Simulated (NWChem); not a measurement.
|  | SMILES | formula | geometry optimised at |
|---|---|---|---|
| A | C1B(OCN=1)F | C2H3BFNO | PBE0/def2-SVP |
| B | C[SiH](N)O | CH7NOSi | B3LYP/6-31G* (spherical d) |
| C | CO[SiH2]N | CH7NOSi | B3LYP/6-31G* (spherical d) |
| D | CB(F)N=C=O | C2H3BFNO | PBE0/def2-SVP |

**Question.** Rank by dipole moment, lowest first, as NWChem gives it at Hartree-Fock/def2-SVP. Flexible species stand in one conformer each, which need not be the lowest.

**Answer.** C (0.56 D), A (0.87 D), D (2.09 D), B (2.39 D)
